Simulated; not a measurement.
Ac2+, 87 electrons, occupied as [Rn] 7s1. All-electron calculation, scalar-relativistic Kohn-Sham, r2SCAN, spin-polarised, spherical densities, finite nucleus; open shells are filled with parallel spins first (spin-orbit coupling, left out, can overturn this in heavy ions); meta-GGA in the generalised Kohn-Sham scheme; Fermi nuclear charge, rms radius 5.6697 fm. Program: a radial shooting solver on a logarithmic mesh with Libxc functionals.

Normalised radial functions P(r) = r R(r), r in bohr:

r	7s up
0.0006636	0.0181
0.0009066	0.0224
0.001239	0.0274
0.001706	0.0332
0.00233	0.0392
0.003209	0.0449
0.004384	0.0491
0.005989	0.0499
0.008248	0.0447
0.01127	0.0306
0.01552	0.0050
0.0212	-0.0290
0.02896	-0.0623
0.03988	-0.0753
0.05449	-0.0447
0.07504	0.0321
0.1025	0.1008
0.14	0.0774
0.1929	-0.0583
0.2635	-0.1493
0.3628	-0.0265
0.4957	0.1840
0.6772	0.1599
0.9326	-0.1483
1.274	-0.3350
1.755	-0.1004
2.397	0.3551
3.275	0.6226
4.51	0.4943
6.161	0.2027
8.484	0.0363
11.59	0.0026

7s up: eigenvalue -15.047 eV, 6 radial nodes at r = 0.0163, 0.0666, 0.171, 0.377, 0.812, 1.89 bohr, <r> = 3.72 bohr, 90 % of the charge inside 5.23 bohr.

Time and hardware: the run behind this took 0.25 s (wall time) on one thread (processor not recorded).
